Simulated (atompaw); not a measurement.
# PBE PAW (atompaw) dataset for cerium, scalar-relativistic all-electron reference.

atompaw 4.2.0.5 input, output lines left out:

```
Ce 58
GGA-PBE scalarrelativistic loggrid 2001 logderivrange -5 5 251
6 6 5 4 0 0
6 1 0
5 2 2
4 3 0
0 0 0
c
c
c
c
v
v
c
c
c
v
v
c
c
v
v
3
3.00 2.65 3.00 2.05
n
n
y
3.2
n
y
1.45
n
custom polynom vanderbiltortho besselshape
4 0 troulliermartins
2.55
3.00
2.90
3.00
3.00
3.00
1.15
1.15
```

All-electron outer shells of the reference configuration (PBE, scalar-relativistic, ld1.x):

```
shell  level (eV)  outermost node (bohr)  outermost maximum (bohr)
   4p     -219.17                   0.33                      0.62
   4d     -118.11                   0.31                      0.65
   5s      -43.89                   0.75                      1.35
   5p      -25.79                   0.80                      1.51
   4f      -11.41                      –                      0.69
   5d       -4.07                   0.91                      2.04
   6s       -3.99                   1.77                      3.59
   6p       -1.39                   2.08                      4.66
```

Estimate the cutoffs (Ry, on a coarse ladder) from which the occupation-weighted sum of valence levels, in a spherical-Bessel basis at the reference potential, stays within 10 and 1 mRy of its value at 400 Ry.

10 Ry and 18 Ry. The cutoffs count occupied waves only; the empty 4f level needs 90 Ry at the loose tolerance.

Does the potential have ghost states?

No extra level below or beside the all-electron valence levels (s, p, d, f tested).

Is the overlap operator S = 1 + Σ q|β⟩⟨β| positive definite (Bessel basis up to 400 Ry)?

Yes: its lowest eigenvalue is 0.61 (s channel).

The atompaw run behind this took 13 s on one thread (processor not recorded).
